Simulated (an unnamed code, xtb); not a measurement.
One start, two levels: Hf(OH)4 (intended: SMILES [OH][Hf]([OH])([OH])[OH]), every atom displaced at random, sigma 0.40 A.

```xyz
9

Hf     0.2088    -0.3628     0.5348
O      0.1123     0.5947    -2.1855
H     -1.3646     1.0268    -1.6132
O     -0.0631     1.1295     0.8672
H      0.3605     2.0513     0.7768
O     -1.2860    -0.1509     0.3173
H     -1.6553    -1.3618    -0.0553
O      1.2500    -1.4042     0.3300
H      2.4373    -1.5224     1.0281
```
Charge 0, spin multiplicity 1.

With GFN2-xTB in xtb 6.7.1 the first stationary point (minimum) lies 377.0 kcal/mol below the start; the intended bonds are there; point group S4.

Task: What does PBE0/def2-TZVP with def2 ECPs, restricted as run in the unnamed code give from the same start?

Result: The intended Hf(OH)4 as well: the first stationary point (minimum) lies 665.6 kcal/mol below the start; the four Hf–O and four O–H bonds are there, but the Hf–O–H angles are wider than with GFN2-xTB, where the H atoms lie near enough to Hf to fall within the distance criterion below (contacts, not true bonds); point group S4.
Bond lengths (Å): Hf1–O2 1.936, Hf1–O4 1.936, Hf1–O6 1.936, Hf1–O8 1.936, O2–H3 0.951, O4–H5 0.951, O6–H7 0.951, O8–H9 0.951; angles (°): O2–Hf1–O4 109.3, O2–Hf1–O6 109.4, O2–Hf1–O8 109.7, O4–Hf1–O6 109.7, O4–Hf1–O8 109.3, O6–Hf1–O8 109.4, Hf1–O2–H3 155.3, Hf1–O4–H5 155.3, Hf1–O6–H7 155.4, Hf1–O8–H9 155.4. Spin–orbit coupling is left out, which matters for heavy atoms. Bonds are judged by distance (1.2 times the sum of covalent radii, 1.32 for bridging hydrogen, 1.5 where pieces are held stiffly; atoms across a flat four-ring of two O, N, S or halogen bridges, and doubly bridged s-block atoms, are not joined).
